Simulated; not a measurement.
Wavefunction ladder for `O=C1OCC(F)O1`

Cartesian coordinates in Å:
```
O -1.143 -2.319 0.734
C -0.668 -1.290 0.404
O -0.870 -0.673 -0.773
C -0.226 0.590 -0.768
C 0.686 0.514 0.445
F 1.963 0.207 0.068
O 0.163 -0.537 1.184
H 0.340 0.717 -1.689
H -0.974 1.380 -0.669
H 0.731 1.410 1.064
```

The species carries charge 0 and has multiplicity 1. The geometry is a stationary point of PBE0-D4/def2-TZVP. Frozen core, restricted reference, the Gaussian-basis code of the program. CBS rows extrapolate triple and quadruple zeta; past MP2 they add the triple-zeta difference.

```json
{"basis": "def2-SVP", "HF (Eh)": "?", "MP2 corr.": "-1.10469", "CCSD corr.": "-1.13279", "(T)": "-0.03319", "CCSD(T) total": "?"}
{"basis": "def2-TZVPP", "HF (Eh)": "-439.58180", "MP2 corr.": "-1.40449", "CCSD corr.": "?", "(T)": "?", "CCSD(T) total": "?"}
{"basis": "def2-QZVPP", "HF (Eh)": "-439.60100", "MP2 corr.": "-1.51556", "CCSD corr.": "–", "(T)": "–", "CCSD(T) total": "–"}
{"basis": "CBS(def2)", "HF (Eh)": "-439.60364", "MP2 corr.": "-1.59783", "CCSD corr.": "?", "(T)": "as TZ", "CCSD(T) total": "?"}
```

(1) Fill in the withheld values. (An estimate is asked.)

Results:

(1) The program gave: def2-SVP HF (Eh): -439.04848; def2-SVP CCSD(T) total: -440.21446; def2-TZVPP CCSD corr.: -1.41631; def2-TZVPP (T): -0.05808; def2-TZVPP CCSD(T) total: -441.05619; CBS(def2) CCSD corr.: -1.60964; CBS(def2) CCSD(T) total: -441.27136.

Wall times of runs on this molecule (10 atoms): PBE0-D4/def2-SVP single point, 1.1 s; PBE0-D4/def2-TZVPP single point, 3.1 s; CCSD(T)/def2-SVP single point, 12 s; MP2/def2-QZVPP single point, 27 s; PBE0-D4/def2-TZVP vibrational analysis, 3.1 min; CCSD(T)/def2-TZVPP single point, 5.6 min. They ran on 4 threads of Arm Neoverse V1. The hosts were shared, and the program was a development build.
